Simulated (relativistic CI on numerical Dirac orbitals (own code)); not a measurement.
## Electric-dipole transitions in At⁶¹⁺

Computed by Dirac-Coulomb-Breit CI, separate exchange-only KLI orbitals for each configuration, model QED, unscaled Slater integrals (own radial code, finite nucleus).

Configurations in the expansion (outside the closed core [Ne]): 3s²3p⁶3d⁶, 3s²3p⁵3d⁷, 3s²3p⁴3d⁸, 3s3p⁶3d⁷, 3p⁶3d⁸, 3s3p⁵3d⁸, 3s²3p⁶3d⁵4s, 3s²3p⁶3d⁵4p, 3s²3p⁴3d⁷4s, 3s²3p⁶3d⁵4d, 3s²3p⁵3d⁶4s, 3s²3p⁶3d⁵4f, 3s²3p⁶3d⁴4s², 3s3p⁶3d⁶4s, 3p⁶3d⁷4s, 3s²3p⁶3d⁵5s. Levels of other configurations are missing.

```
λ vac (Å)                Lower                 Upper   A (s⁻¹)  E lower (Ry)  E upper (Ry)
   11.369   3s²3p⁶3d⁶ ³H4 [18]  3s²3p⁵3d⁷ ³F°4 [159]  4.59e+12        19.681        99.836
   11.422   3s²3p⁶3d⁶ ³H5 [20]  3s²3p⁵3d⁷ ³F°4 [159]  8.08e+12        20.057        99.836
   11.425   3s²3p⁶3d⁶ ¹I6 [21]  3s²3p⁵3d⁷ ³G°5 [161]  1.24e+13        20.311       100.071
   11.520   3s²3p⁶3d⁶ ¹G4 [24]  3s²3p⁵3d⁷ ³D°3 [162]  8.98e+12        21.008       100.114
   11.549   3s²3p⁶3d⁶ ³F3 [33]  3s²3p⁵3d⁷ ³P°2 [189]  1.13e+13        31.411       110.312
   11.551   3s²3p⁶3d⁶ ¹G4 [31]  3s²3p⁵3d⁷ ¹G°4 [184]  1.19e+13        30.636       109.523
   11.554   3s²3p⁶3d⁶ ³D3 [10]  3s²3p⁵3d⁷ ³D°2 [124]  8.07e+12        10.916        89.788
   11.558   3s²3p⁶3d⁶ ¹G4 [31]  3s²3p⁵3d⁷ ³F°3 [183]  1.10e+13        30.636       109.480
   11.570    3s²3p⁶3d⁶ ³H6 [7]  3s²3p⁵3d⁷ ³G°5 [122]  1.19e+13        10.097        88.859
   11.573    3s²3p⁶3d⁶ ³G5 [8]  3s²3p⁵3d⁷ ³G°5 [122]  4.87e+12        10.120        88.859
   11.607    3s²3p⁶3d⁶ ⁵D3 [4]  3s²3p⁵3d⁷ ³F°4 [121]  4.25e+12         9.385        87.896
   11.614    3s²3p⁶3d⁶ ⁵D4 [5]  3s²3p⁵3d⁷ ³F°4 [121]  5.29e+12         9.431        87.896
   11.617   3s²3p⁶3d⁶ ¹G4 [12]  3s²3p⁵3d⁷ ³F°3 [128]  1.11e+13        12.176        90.621
   11.657   3s²3p⁶3d⁶ ³H4 [18]  3s²3p⁵3d⁷ ³H°4 [157]  3.92e+12        19.681        97.852
   11.717    3s²3p⁶3d⁶ ³G5 [8]  3s²3p⁵3d⁷ ³F°4 [121]  4.70e+12        10.120        87.896
   11.782   3s²3p⁶3d⁶ ¹I6 [21]  3s²3p⁵3d⁷ ³I°6 [156]  6.07e+12        20.311        97.656
   13.057  3s²3p⁵3d⁷ ⁵G°6 [34]    3s3p⁶3d⁷ ⁵F5 [181]  9.81e+12        38.035       107.829
   13.068  3s²3p⁵3d⁷ ³F°4 [39]    3s3p⁶3d⁷ ³D3 [188]  9.20e+12        40.396       110.131
   13.069  3s²3p⁵3d⁷ ³H°6 [48]    3s3p⁶3d⁷ ⁵F5 [195]  8.15e+12        48.464       118.193
   13.090  3s²3p⁵3d⁷ ⁵G°5 [47]    3s3p⁶3d⁷ ⁵F4 [194]  8.70e+12        48.022       117.635
   13.174  3s²3p⁵3d⁷ ³I°7 [54]    3s3p⁶3d⁷ ³H6 [199]  5.87e+12        49.736       118.909
   20.898    3s²3p⁶3d⁶ ³P2 [2]   3s²3p⁵3d⁷ ³P°1 [46]  2.26e+12         0.728        44.334
   20.965    3s²3p⁶3d⁶ ⁵D4 [5]   3s²3p⁵3d⁷ ³F°3 [69]  1.95e+12         9.431        52.898
   21.066    3s²3p⁶3d⁶ ⁵D3 [4]   3s²3p⁵3d⁷ ⁵D°2 [68]  1.74e+12         9.385        52.643
   21.104    3s²3p⁶3d⁶ ³F4 [1]   3s²3p⁵3d⁷ ³D°3 [44]  3.38e+12         0.000        43.179
   21.113    3s²3p⁶3d⁶ ⁵D4 [5]   3s²3p⁵3d⁷ ³G°3 [67]  1.28e+12         9.431        52.592
   21.134    3s²3p⁶3d⁶ ³G5 [8]   3s²3p⁵3d⁷ ³F°4 [71]  2.99e+12        10.120        53.237
   21.188    3s²3p⁶3d⁶ ³H6 [7]   3s²3p⁵3d⁷ ³G°5 [70]  2.86e+12        10.097        53.106
   21.326   3s²3p⁶3d⁶ ³H4 [18]   3s²3p⁵3d⁷ ³G°3 [94]  2.20e+12        19.681        62.412
   21.567   3s²3p⁶3d⁶ ³F3 [15]   3s²3p⁵3d⁷ ³D°2 [80]  2.10e+12        12.371        54.625
   21.583   3s²3p⁶3d⁶ ¹I6 [21]   3s²3p⁵3d⁷ ¹H°5 [95]  2.70e+12        20.311        62.533
   21.615   3s²3p⁶3d⁶ ³F4 [27]  3s²3p⁵3d⁷ ³D°3 [101]  2.47e+12        22.676        64.835
   21.648   3s²3p⁶3d⁶ ¹G4 [12]   3s²3p⁵3d⁷ ³F°3 [78]  1.70e+12        12.176        54.271
   21.660    3s²3p⁶3d⁶ ³F4 [1]   3s²3p⁵3d⁷ ³F°4 [42]  2.69e+12         0.000        42.072
   21.665   3s²3p⁶3d⁶ ³H5 [20]   3s²3p⁵3d⁷ ³G°4 [93]  2.10e+12        20.057        62.119
   21.761    3s²3p⁶3d⁶ ³P0 [3]   3s²3p⁵3d⁷ ³P°1 [46]  1.37e+12         2.458        44.334
   21.901   3s²3p⁶3d⁶ ¹G4 [12]   3s²3p⁵3d⁷ ¹G°4 [74]  1.38e+12        12.176        53.785
   21.989  3s²3p⁵3d⁷ ³F°4 [42]   3s²3p⁴3d⁸ ³F4 [115]  3.10e+12        42.072        83.514
   22.009    3s²3p⁶3d⁶ ³P2 [2]   3s²3p⁵3d⁷ ³D°3 [43]  8.70e+11         0.728        42.132
   22.114    3s²3p⁶3d⁶ ⁵D3 [4]   3s²3p⁵3d⁷ ⁵D°3 [58]  1.73e+12         9.385        50.592
   22.225    3s²3p⁶3d⁶ ³H6 [7]   3s²3p⁵3d⁷ ³H°6 [62]  1.70e+12        10.097        51.099
   22.289    3s²3p⁶3d⁶ ⁵D4 [5]   3s²3p⁵3d⁷ ³F°4 [56]  1.14e+12         9.431        50.316
   22.339    3s²3p⁶3d⁶ ³P2 [2]   3s²3p⁵3d⁷ ³P°2 [41]  1.53e+12         0.728        41.520
   22.637    3s²3p⁶3d⁶ ³G5 [8]   3s²3p⁵3d⁷ ³H°5 [57]  7.86e+11        10.120        50.375
   23.375    3s²3p⁶3d⁶ ³F4 [1]   3s²3p⁵3d⁷ ³G°5 [35]  4.76e+11         0.000        38.984
```

Terms are leading LS components. Brackets give the number of a level in order of energy, since labels repeat. The list gives strong lines, with weight on those to low levels, without lines whose two gauges differ by over a factor of 2.5, among the lowest 200 of 2582 levels, so that lines to higher ones, which can be the strongest, are missing. Levels whose partners in the same complex of configurations lie outside the list can be far off, and so can their lines. Rates are taken at the computed energies, electric ones in the length gauge.

At this charge energies of transitions that change n are usually good to better than 1 %, and those within a shell (Δn = 0) to a few per cent.

LS names give the leading component of a level, which can be under half, so a name can repeat, a term be missing and a line seem to break the LS rules.

The run behind this took 1.6 s of wall time on one thread (processor not recorded).
